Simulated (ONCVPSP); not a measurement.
**uranium (U): one change to an ONCV potential, before and after**

```
Element                 : uranium (U)
Generator               : ONCVPSP 4.0.1
Type                    : optimised norm-conserving Vanderbilt (ONCV)
Functional              : PBE
Relativity              : scalar-relativistic
Frozen core             : [Xe] 4f14 5d10
Valence charge          : 14
Reference configuration : 5f3 6s2 6p6 6d1 7s2
Partial waves           : 6s+7s: rc 2.50 bohr, ncon 4, nbas 8, qcut 3.6 1/bohr, 2 projectors; 6p: rc 2.85 bohr, ncon 4, nbas 8, qcut 5.1 1/bohr, 2 projectors, debl 3.2 Ha; 6d: rc 3.45 bohr, ncon 4, nbas 8, qcut 5.5 1/bohr, 2 projectors, debl 1.5 Ha; 5f: rc 1.75 bohr, ncon 3, nbas 8, qcut 11.6 1/bohr, 2 projectors, debl 0.9 Ha
Local potential         : polynomial inside 1.30 bohr (lpopt 1, dvloc0 0 Ha)
Core correction         : Teter function, fcfact 6, rcfact 1.6
```

Change: p: nproj 1.

Cutoffs: the cutoffs (Ha) at which the residual kinetic energy of the hardest occupied pseudo-wave falls to 1 and 0.1 mHa per electron; they do not see the model core or the augmentation charge, which bear on the density cutoff. Errors are all-electron minus pseudo energies relative to the spin-unpolarised reference configuration.

Predict the effect on cutoff, ghosts and configuration errors.

The potential gets neither clearly harder nor softer (42 Ha and 49 Ha → 42 Ha and 49 Ha); the bound ghosts move from s to p, s; the errors of the 3 common tests hardly move; the range in which the p phases agree narrows (upper end 3.0 → -0.4).

| quantity | base | changed |
| --- | --- | --- |
| cutoff, loose | 42 Ha | 42 Ha |
| cutoff, tight | 49 Ha | 49 Ha |
| bound ghosts | s | s, p |
| GHOST(+) flags under 300 eV | p at 84.5 eV, d at 103.2 eV | d at 103.2 eV |
| tests with a reliable result | 3 of 4 | 3 of 4 |
| error for 5f3 6s2 6p6 6d1 7s1, meV [ΔE 6.71 eV] | -7.2 | -7.1 |
| error for 5f3 6s2 6p6 6d1 7s0, meV [ΔE 18.75 eV] | -34 | -33 |
| error for 5f3 6s2 6p6 6d1.5 7s1.5, meV [ΔE 0.97 eV] | -4.8 | -4.6 |
| s: phases at 2.53 bohr within 0.05 rad from the reference energy up to (Ha; the scan ends near 5) | 4.0 | 4.0 |
| p: phases at 2.89 bohr within 0.05 rad from the reference energy up to (Ha; the scan ends near 5) | 3.0 | -0.4 |
| d: phases at 3.50 bohr within 0.05 rad from the reference energy up to (Ha; the scan ends near 5) | 3.0 | 3.0 |
| f: phases at 1.78 bohr within 0.05 rad from the reference energy up to (Ha; the scan ends near 5) | to the end of the scan | to the end of the scan |
| rms error of d²Exc/dni dnj with the model core, mHa | 2.78 | 2.78 |

 A true bound ghost makes a file unfit for plane-wave use even where its test errors are small: the radial tests pick states by their node count and pass the ghost by.

The phases are scanned on a grid, which can step over a narrow ghost, so a range of agreement may be shorter than given.

Of two timed runs behind this, the shorter took 6 s of wall time and the longer 6.6 s, on one thread (processor not recorded).
